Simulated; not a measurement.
Ga(NMe3)F3 (C3H9F3GaN) was relaxed with PBE-D4 (def2-SVP) in these states: charge +1 doublet, neutral singlet. The geometries follow in no particular order.

A:

```xyz
17

Ga   -0.247    1.403    1.233
N     0.024   -0.137   -0.120
C     0.152   -1.390    0.661
C    -1.168   -0.161   -1.001
C     1.260    0.161   -0.882
H     0.299   -2.262   -0.012
H    -0.765   -1.527    1.264
H     1.013   -1.292    1.348
H    -2.067   -0.318   -0.376
H    -1.256    0.820   -1.504
H    -1.084   -0.971   -1.757
H     1.137    1.136   -1.390
H     2.104    0.238   -0.171
H     1.465   -0.635   -1.630
F     1.256    1.275    2.176
F    -1.743    0.872    2.035
F    -0.380    2.789    0.126
```

B:

```xyz
17

Ga   -0.2739   -2.4004   -1.1728
N     0.0888    0.7401    0.3580
C     0.6563    1.3120   -0.8370
C    -1.3458    0.6479    0.4967
C     0.9442    0.1533    1.3598
H     0.2047    2.3114   -1.0282
H     0.3858    0.6668   -1.7122
H     1.7548    1.3895   -0.7543
H    -1.8556    1.1126   -0.3654
H    -1.6584   -0.4213    0.5877
H    -1.6628    1.1429    1.4429
H     0.3749   -0.0725    2.2796
H     1.3777   -0.7992    0.9549
H     1.7987    0.8289    1.5767
F     1.2621   -2.5809   -0.3451
F    -0.2931   -1.2591   -2.5056
F    -1.7585   -2.7717   -0.3356
```

Task: Judge from the bond lengths which geometry belongs to which state (an estimate).

Result: A is the neutral singlet (Ga1–N2 2.068 Å, N2–C3 1.482 Å, N2–C5 1.482 Å); B is the charge +1 doublet (Ga1–N2 3.512 Å, N2–C3 1.441 Å, N2–C5 1.442 Å).

The charge +1 doublet has come apart into loosely held pieces.

Run times: of two timed runs behind this (PBE-D4/def2-SVP relaxation; inputs of 17 atoms), the shorter took 35 s of wall time and the longer 3.7 min, on 4 threads of AMD EPYC. Launch command: `dft run in.yaml --threads 4 --pin off --events-out ev --progress --plain --max-ram 4787MiB`. The hosts were shared, and the program was a development build.
